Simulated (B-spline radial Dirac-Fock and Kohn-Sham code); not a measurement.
**Form factor and incoherent scattering function of Pa¹³⁺**

System: Pa¹³⁺, configuration 1s2 2s2 2p6 3s2 3p6 3d10 4s2 4p6 4d10 4f14 5s2 5p6 5d10.

Input file task.json (cfg lists n, l and occupation; rrms is the nuclear radius in fm):

```json
{"items": [{
  "Z": 91,
  "q": 13,
  "cfg": [[1, 0, 2], [2, 0, 2], [2, 1, 6], [3, 0, 2], [3, 1, 6], [3, 2, 10], [4, 0, 2], [4, 1, 6], [4, 2, 10], [4, 3, 14], [5, 0, 2], [5, 1, 6], [5, 2, 10]],
  "A": 231,
  "rrms": 5.6995,
  "do": ["scatter"],
  "s": [0.0, 0.05, 0.1, 0.15, 0.2, 0.25, 0.3, 0.35, 0.4, 0.45, 0.5, 0.6, 0.7, 0.8, 0.9, 1.0, 1.1, 1.2, 1.4, 1.6, 1.8, 2.0, 2.5, 3.0, 3.5, 4.0, 5.0, 6.0],
  "pz": [0, 0.1, 0.14, 0.2, 0.29, 0.42, 0.59, 0.85, 1.2, 1.7, 2.5, 3.5, 5.0, 7.2, 10.0, 15.0, 21.0, 30.0, 42.0, 60.0, 86.0],
  "hv_scatter": [1000, 2000, 8047.8, 17479.3, 20000, 200000, 500000, 1000000]
}]}
```

Command: `python xray_run.py task.json out`

The computed values come from a B-spline atomic structure program: Dirac-Fock orbitals of the configuration average with a finite nucleus. f₀ is the Fourier transform of the spherical electron density, S the Waller-Hartree incoherent function, and s = sin θ/λ. The electron scattering factor follows from the Mott-Bethe formula f_e = 0.023934 Å⁻¹·(Z − f₀)/s².

```csv
s (Å⁻¹),f₀,S,f_e (Å)
0,78.000,0.000,–
0.05,77.660,0.290,127.715
0.1,76.658,1.125,34.327
0.15,75.049,2.413,16.968
0.2,72.918,4.023,10.819
0.25,70.370,5.824,7.900
0.3,67.524,7.707,6.243
0.35,64.495,9.596,5.179
0.4,61.392,11.454,4.429
0.45,58.311,13.270,3.864
0.5,55.324,15.047,3.415
0.6,49.831,18.516,2.737
0.7,45.114,21.872,2.241
0.8,41.148,25.056,1.864
0.9,37.794,27.991,1.572
1,34.889,30.637,1.343
1.1,32.299,32.995,1.161
1.2,29.938,35.103,1.015
1.4,25.756,38.769,0.797
1.6,22.266,41.973,0.643
1.8,19.494,44.886,0.528
2,17.394,47.572,0.440
2.5,14.174,53.405,0.294
3,12.147,57.921,0.210
3.5,10.314,61.239,0.158
4,8.629,63.719,0.123
5,6.240,67.266,0.081
6,5.055,69.729,0.057
```

f₀ starts at the number of electrons, 78, and has fallen to half at s ≈ 0.86 Å⁻¹. The sum of ⟨r²⟩ over the electrons is 18.56 bohr². For an ion f_e diverges as s goes to zero, because of the net charge.
